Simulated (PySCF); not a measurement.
# Computed data sheet: `O=C(O)C1=CC=CO1` (2-furoic acid)

Compound: 2-furoic acid, C5H4O3.
Z-matrix (Å and degrees, GFN2-xTB geometry), rows numbered from 1:
```
O 
C   1  1.2066
O   2  1.3399  1  122.94
C   2  1.4597  1  124.16  3   179.99
C   4  1.3761  2  129.18  1    -0.06
C   5  1.4068  4  105.98  2  -179.99
C   6  1.3668  5  105.79  4    -0.01
O   7  1.3313  6  111.16  5     0.02
H   3  0.9696  2  109.81  1    -0.03
H   5  1.0701  4  125.90  2     0.04
H   6  1.0702  5  127.22  4   179.97
H   7  1.0726  6  131.45  5  -179.97
```

Some functional groups and rings: carboxylic acid and aromatic ring with oxygen.

GFN2-xTB geometry:

- Point group of the GFN2-xTB geometry: Cs
- Rotational constants A, B, C of the GFN2-xTB geometry: 5.304, 1.646, 1.256 GHz

From CAM-B3LYP/def2-SVPD ground state and vertical TDDFT (core frozen in the response) (PySCF):

* Dipole moment: 2.26 D
* HOMO energy: -8.50 eV
* LUMO energy: -0.40 eV
* HOMO–LUMO gap: 8.10 eV
* Lowest singlet excitation: 5.33 eV (233 nm, f = 0.002)
* Strongest line among the 8 lowest singlet transitions: S2 at 5.33 eV (232 nm, f = 0.369)
* Lowest triplet excitation (Tamm–Dancoff): 3.41 eV
* Static isotropic polarisability: 68.5 au
* Electronic spatial extent ⟨r²⟩ about the centre of nuclear charge: 879 bohr²

**PBE0/pcSseg-1 ground state and GIAO shieldings, non-relativistic (PySCF)**

- Lowest Hirshfeld atomic charge: -0.28 e on O1
- Highest Hirshfeld atomic charge: +0.19 e on C2/H9
- 13C chemical shifts (computed TMS as zero) by class: 162.8 (C2), 151.3 (C7), 150.0 (C4), 129.6 (C5), 119.1 (C6) ppm
- 1H chemical shifts (computed TMS as zero) by class: 7.79 (H10), 7.63 (H12), 6.84 (H11), 6.17 (H9) ppm
- Isotropic shieldings of nuclei other than C and H, by class: -65 (O1), 28 (O8), 136 (O3) ppm
- Mayer bond orders between heavy atoms: O1–C2 1.95, C2–O3 1.17, C2–C4 0.98, C4–C5 1.48, C5–C6 1.30, C6–C7 1.55, C7–O8 1.14, O8–C4 1.03

Monoisotopic mass from the formula: 112.0160 u.

The largest Löwdin shares of the LUMO are 0.18 on C2, 0.15 on C5, 0.14 on O1 and 0.12 on C4. In wavenumbers S1 is 43000 cm⁻¹ (1 eV = 8065.54 cm⁻¹). The largest Löwdin shares of the HOMO are 0.26 on C4, 0.25 on C7, 0.14 on C6 and 0.12 on C5. The dipole equals about 7.5 × 10⁻³⁰ C·m (1 D = 3.33564 × 10⁻³⁰ C·m). The principal polarisabilities are 41.3, 69.0 and 95.2 au; their mean is the isotropic value. With B = h/(8π²I), that is 505.379 GHz u Å² over I, the principal moments of inertia are 95.3, 307.0 and 402.3 u Å² (most abundant isotopes). The polarisability is 10.15 Å³ as a volume (1 au = 0.148185 Å³), or 1.18 au for each of the 58 electrons.

Geometry: GFN2-xTB, one conformer, isolated molecule.

For the NMR shielding job (PBE0/pcSseg-1), on one thread, Arm Neoverse V2 (shared host), this took 17 s wall.
